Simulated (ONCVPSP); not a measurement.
## Am: what ONCVPSP 4.0.1 does with a changed input

Command:

```bash
oncvpsp.x < Am.dat > Am.out
```

Input:

```
# ATOM AND REFERENCE CONFIGURATION
# atsym  z   nc   nv     iexc    psfile
  Am 95.00   14    3        4      upf
#
#   n    l    f
    1    0    2.00
    2    0    2.00
    2    1    6.00
    3    0    2.00
    3    1    6.00
    3    2   10.00
    4    0    2.00
    4    1    6.00
    4    2   10.00
    4    3   14.00
    5    0    2.00
    5    1    6.00
    5    2   10.00
    5    3    6.00
    6    0    2.00
    6    1    6.00
    6    2    1.00
#
# PSEUDOPOTENTIAL AND OPTIMIZATION
# lmax
    2
#
#   l,   rc,      ep,       ncon, nbas, qcut
    0    1.60    0.00    3    6    5.10
    1    1.70    0.00    5    8    5.80
    2    3.45    0.00    4    3    4.00
#
# LOCAL POTENTIAL
# lloc, lpopt,  rc(5),   dvloc0
    4    1    1.45    1.00
#
# VANDERBILT-KLEINMAN-BYLANDER PROJECTORs
# l, nproj, debl
    0    2    1.30
    1    1    3.70
    2    2    1.30
#
# MODEL CORE CHARGE
# icmod, fcfact, rcfact
    3    3.75    1.25
#
# LOG DERIVATIVE ANALYSIS
# epsh1, epsh2, depsh
   -4.00    5.00    0.02
#
# OUTPUT GRID
# rlmax, drl
    6.00    0.01
#
# TEST CONFIGURATIONS
# ncnf
    4
# nvcnf
#   n    l    f
    4
    6    0    2.00
    6    1    6.00
    6    2    1.00
    7    0    2.00
#
    4
    6    0    2.00
    6    1    6.00
    6    2    1.00
    7    0    1.00
#
    3
    6    0    2.00
    6    1    6.00
    6    2    0.00
#
    4
    6    0    2.00
    6    1    6.00
    6    2    2.00
    7    0    1.00
#
```

This is an input that runs to its end, with one change: nbas of l = 2 set to 3. The unchanged file is no sound one. Note: no bound ghost flagged; GHOST(+) flagged for s at 87.0 eV.

Question: How does the run end?

Answer: The program refuses the input: "test_data: must have ncon+3 <= nbas <= ncon+5, l= 2".

```
ONCVPSP  (Optimized Norm-Conservinng Vanderbilt PSeudopotential)
scalar-relativistic version 4.0.1

test_data: must have ncon+3 <= nbas <= ncon+5, l=   2
 for nproj=2
ERROR: test_data found   1 ERROR; stopping
```
